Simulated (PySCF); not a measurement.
# Relativistic effects on the NMR shieldings of cis-Mo(NH3)2(CO)4 (SMILES [NH3]->[Mo](<-[NH3])(<-[C-]#[O+])(<-[C-]#[O+])(<-[C-]#[O+])<-[C-]#[O+])

Bonds: Mo1-N2, Mo1-C6, Mo1-N8, Mo1-C12, Mo1-C14, Mo1-C16, C6-O7, C12-O13, C14-O15, C16-O17. N2 carries H3, H4, H5; N8 carries H9, H10, H11.

[PySCF integrals, density fitting: GIAO shieldings; PBE0/pcSseg-1 (x2c-TZVPall-2c with s functions decontracted on Mo), gas phase, Gaussian nuclear model, structure from PBE0-D3(BJ)/def2-SVP]

Equivalent atoms are averaged.

Isotropic shieldings, SFX2C-1e:
```tsv
atoms	σ (ppm)
Mo1	553
O7/O13	-90.8
O15/O17	-72.7
N2/N8	268.5
C6/C12	-47.0
C14/C16	-31.6
H3/H4/H5/H9/H10/H11	30.23
```

(1) What does spin–orbit coupling add to each value?

(2) How much does spin–orbit coupling lower the total energy, and what happens to the HOMO–LUMO gap?

Answers

(1) 
| atoms | place against the nearest atom past Zn | spin change | σ, full (ppm) |
| --- | --- | --- | --- |
| Mo1 | itself | +441 | 994 |
| O7/O13 | 2 bonds away | +1.5 | -89.3 |
| O15/O17 | 2 bonds away | +0.5 | -72.1 |
| N2/N8 | bonded | +7.1 | 275.6 |
| C6/C12 | bonded | +4.9 | -42.1 |
| C14/C16 | bonded | +1.5 | -30.1 |
| H3/H4/H5/H9/H10/H11 | 2 bonds away | 0.00 | 30.23 |

Spin change: spin–orbit X2C less spin-free X2C; at a heavy nucleus it also holds the spin-dependent field terms, which shield all compounds of the element alike (a few ppm at F already). Among H and C the largest spin change is at C6/C12 (bonded): shielded by 4.9 ppm, so its chemical shift falls against a spin-free estimate.

(2) With screened-nuclear spin–orbit coupling the energy falls by 7.2 eV, nearly all of it in the cores of the heavy atoms; the gap goes from 4.20 to 4.19 eV.

Of two timed runs behind this (inputs of 17 atoms), the shorter took 3.6 min of wall time and the longer 12 min, on one thread of Arm Neoverse V1. The hosts were shared with other jobs, which can slow a run.
